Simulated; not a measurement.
Bk95+, configuration [He]. All-electron calculation, non-relativistic Kohn-Sham, LB94 model potential, spin-polarised, spherical densities, point nucleus; relativity is left out, which matters for an element this heavy. Program: a radial shooting solver on a logarithmic mesh with Libxc functionals.

Radial electron density D(r) = 4 pi r^2 rho(r):

```
   r/bohr * D(r) (the largest magnitude, 104, reaches the edge; | marks zero)
0.0008769 | *
 0.001021 |  *
 0.001188 |   *
 0.001384 |     *
 0.001611 |      *
 0.001875 |        *
 0.002183 |           *
 0.002541 |              *
 0.002958 |                  *
 0.003444 |                      *
 0.003977 |                           *
  0.00463 |                                *
  0.00539 |                                      *
 0.006275 |                                            *
 0.007306 |                                                *
 0.008505 |                                                    *
 0.009901 |                                                      *
  0.01153 |                                                     *
  0.01342 |                                                  *
  0.01562 |                                            *
  0.01819 |                                    *
  0.02117 |                           *
  0.02445 |                   *
  0.02846 |            *
  0.03314 |      *
  0.03858 |  *
  0.04491 |*
  0.05228 *
  0.06086 *
```

D(r) has 1 maximum, at r = 0.0103 bohr.

Cost: the run behind this took 0.04 s on one thread (processor not recorded).
